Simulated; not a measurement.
trans-[FeBr2(NCMe)4]+ (C₈H₁₂Br₂FeN₄⁺), relaxed as a sextet with UKS PBE-D4/def2-SVP, starting from the GFN2-xTB geometry. Force threshold 0.03 eV/Å.

Another isomer (sextet) lies 0.09 eV lower at PBE-D4/def2-SVP; other spin states weren't run for this one.

Start:

```xyz
27

Br    0.371    0.812   -2.197
Br   -0.363   -0.837    2.223
C     0.610    3.246    1.296
C     0.873    4.550    1.794
C    -0.625   -3.244   -1.299
C    -0.867   -4.542   -1.823
C     3.452   -0.779    0.292
C     4.831   -1.104    0.392
C    -3.451    0.783   -0.268
C    -4.830    1.101   -0.383
Fe   -0.004   -0.007    0.014
N     0.400    2.194    0.895
N    -0.432   -2.197   -0.876
N     2.339   -0.519    0.209
N    -2.338    0.527   -0.176
H     1.626    5.033    1.172
H     1.237    4.484    2.819
H    -0.043    5.141    1.774
H    -1.451   -4.463   -2.740
H    -1.418   -5.134   -1.092
H     0.082   -5.031   -2.042
H     5.235   -1.292   -0.603
H     4.952   -1.995    1.008
H     5.370   -0.274    0.849
H    -4.977    1.794   -1.212
H    -5.178    1.561    0.542
H    -5.401    0.191   -0.568
```

```
step   energy (eV)  largest force component (eV/Å)  SCF passes
   1  -188851.4127                           3.438          65
   2  -188852.0918                           0.567          31
   3  -188852.1571                           0.259          27
   4  -188852.1653                           0.065          26
   5  -188852.1657                           0.009          19
```

Force components are those of the run's own axes.

End:

```xyz
27

Br    0.371    0.828   -2.237
Br   -0.370   -0.838    2.252
C     0.579    3.031    1.210
C     0.842    4.359    1.726
C    -0.582   -3.029   -1.211
C    -0.836   -4.353   -1.742
C     3.221   -0.729    0.267
C     4.628   -1.057    0.375
C    -3.224    0.728   -0.255
C    -4.631    1.053   -0.371
Fe   -0.002   -0.002    0.008
N     0.368    1.962    0.794
N    -0.379   -1.963   -0.783
N     2.088   -0.467    0.180
N    -2.091    0.468   -0.163
H     1.604    4.866    1.102
H     1.210    4.298    2.770
H    -0.088    4.962    1.711
H    -1.428   -4.282   -2.676
H    -1.394   -4.962   -1.003
H     0.124   -4.859   -1.969
H     5.054   -1.247   -0.630
H     4.763   -1.959    1.004
H     5.178   -0.214    0.841
H    -4.794    1.757   -1.212
H    -4.993    1.519    0.568
H    -5.218    0.131   -0.556
```

By distances, no bond broke or formed. The bond that changes most is Fe11–N14, from 2.41 to 2.15 Å (atoms count from 1).

No frequencies were taken in this run, so the end may be a saddle point.

Run time 36 s (2 threads of AMD EPYC 7R13 on a shared host and a share (18 GiB) of an NVIDIA H100 80GB HBM3), peak host memory 0.98 GiB.
